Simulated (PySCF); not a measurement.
Highest harmonic wavenumber (cm⁻¹) of eight silicon and germanium compounds: PBE-D3(BJ) beside PBE0-D3(BJ), computed with PySCF for isolated molecules in the bases named; differences from unrounded values. The eight are the first of their class met in an unordered collection, after screening for sound electronic states; none was chosen by its value. Each level has its own optimised geometry.

| molecule | basis | PBE0-D3(BJ) | PBE-D3(BJ) | difference |
|---|---|---|---|---|
| BGeH6NO2, SMILES OB(O)[NH][GeH3] | def2-SVP | 3950 | 3778 | -171 |
| C2H10OSi3, SMILES O[C@@H]1C[Si@H]([SiH3])[SiH2]1 | def2-SVP | 3831 | 3644 | -187 |
| C₂H₄N₂OSi, SMILES N#C/N=C/O[SiH3] | def2-SVP | 3150 | 3048 | -102 |
| CH5FO2Si2, SMILES [Si@H](C(O)=O)(F)[SiH3] | def2-SVP | 3732 | 3533 | -199 |
| Ge(F)3(OH) (F3GeHO), SMILES [OH][Ge]([F])([F])[F] | def2-SVP | 3895 | 3716 | -179 |
| propoxy(silyl)silane (C₃H₁₂OSi₂), SMILES CCCO[SiH2][SiH3] | def2-SVP | 3165 | 3074 | -90 |
| CH₈FNSi₂, SMILES N[SiH2]C[SiH2]F | def2-SVP | 3700 | 3565 | -135 |
| H₇NO₂Si₂, SMILES O[Si@H](O[SiH3])N | def2-SVP | 3941 | 3769 | -171 |

PBE-D3(BJ) lies below PBE0-D3(BJ) in 8 and above it in 0 of the eight; the mean signed difference is -154 and the largest -199 cm⁻¹.
